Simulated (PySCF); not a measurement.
PySCF was given this input:
```python
from pyscf import gto, scf, dft

mol = gto.Mole()
mol.atom = '''
    B    -0.017974    0.007377   -0.037056
    H    -0.970818    0.061092   -0.224387
    H     0.352735   -0.546345    0.935052
    H     0.747141    0.694606   -0.659703
'''
mol.basis = 'sto-3g'
mol.charge = 0
mol.spin = 0
mol.verbose = 3
mol.build()

mf = dft.RKS(mol)
mf.xc = 'b3lyp'
mf.kernel()
g = mf.nuc_grad_method()
grad = g.kernel()
```

Give the nuclear repulsion energy at the level PySCF with B3LYP/STO-3G, gradient.

7.9888 Eh

What total energy does B3LYP/STO-3G, gradient give?

-26.2590 Eh

What HOMO energy does B3LYP/STO-3G, gradient give?

-8.68 eV

Estimate the dipole moment that B3LYP/STO-3G, gradient returns for this input.

0.21 D

Predict the Mulliken (on the basis functions themselves) charges in atom order from B3LYP/STO-3G, gradient.

B1 0.11, H2 -0.03, H3 -0.04, H4 -0.04

What is the computed number of basis functions (B3LYP/STO-3G, gradient)?

8
